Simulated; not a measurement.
Input (RI-MP2/def2-QZVPPD):
A basis named .json is the Basis Set Exchange file of that set.

Input:
```yaml
crystal:
  periodic: [false, false, false]
  atoms:
    - {symbol: Os, position_ang: [-0.00000000, -0.00000000, 0.00000000]}
    - {symbol: O, position_ang: [1.69517397, -0.04378527, 0.00452600]}
    - {symbol: O, position_ang: [-0.80961245, 1.48979000, -0.02461470]}
    - {symbol: O, position_ang: [-0.88556152, -1.44600473, 0.02008869]}
basis:
  gaussian:
    orbitals: def2-QZVPPD.json
    fitting: {mean_field: def2-universal-jkfit, correlation: def2-QZVPPD-RIFIT.json}
total_charge: 1
magnetization: {spin_polarized: true, initial_magnetization: 1}
correlation: {method: mp2, electrons: outside_noble_gas}
```

End of the output:

```
integrals: 0.38 GiB planned
458 factors; integrals over basis functions are off by at most 1.2e0 eV
mean field: 0.84 GiB planned
mean field evaluation 1: about -8527.2620 eV, gradient 7.4e1 eV
mean field evaluation 2: about -8491.0032 eV, gradient 1.3e2 eV
mean field evaluation 4: about -8545.9942 eV, gradient 2.7e0 eV
mean field evaluation 8: about -8546.2352 eV, gradient 1.2e0 eV
mean field evaluation 16: about -8546.9570 eV, gradient 9.7e-1 eV
mean field evaluation 32: about -8366.4058 eV, gradient 6.0e2 eV
mean field evaluation 64: about -8354.6526 eV, gradient 6.0e2 eV
mean field evaluation 96: about -8489.4610 eV, gradient 5.9e2 eV
mean field evaluation 128: about -8547.7424 eV, gradient 1.0e1 eV
mean field evaluation 160: about -8537.9552 eV, gradient 4.3e0 eV
mean field evaluation 192: about -8536.8245 eV, gradient 4.4e1 eV
mean field evaluation 224: about -8547.2918 eV, gradient 6.3e0 eV
mean field evaluation 256: about -8546.7852 eV, gradient 1.7e0 eV
mean field evaluation 288: about -8545.9619 eV, gradient 5.2e0 eV
mean field evaluation 320: about -8542.5425 eV, gradient 5.3e0 eV
mean field evaluation 352: about -8545.9866 eV, gradient 3.1e-1 eV
mean field evaluation 384: about -8548.2617 eV, gradient 1.8e-4 eV
mean field -8548.26165283 eV, -314.1428215217 hartree, gradient 2.5e-6 eV, S^2 2.281496; 21 other end points of the search recorded, 0 dependent functions left out
7 core orbitals not correlated
723 factors; their error is unknown
reference -8548.26165283 eV, -314.1428215217 hartree; 13, 12 occupied and 266, 267 virtual orbitals, 723 factors
second order -26.09386279 eV of doubles, -0.00000000 eV of singles
Total energy: -8574.35551562 eV, -315.1017532921 hartree
```

This state (charge 1, doublet) is run at the relaxed geometry of the species with charge 0 and multiplicity 1.

The determinant is spin-contaminated: <S^2> is 2.28 against 0.75 for a pure state.
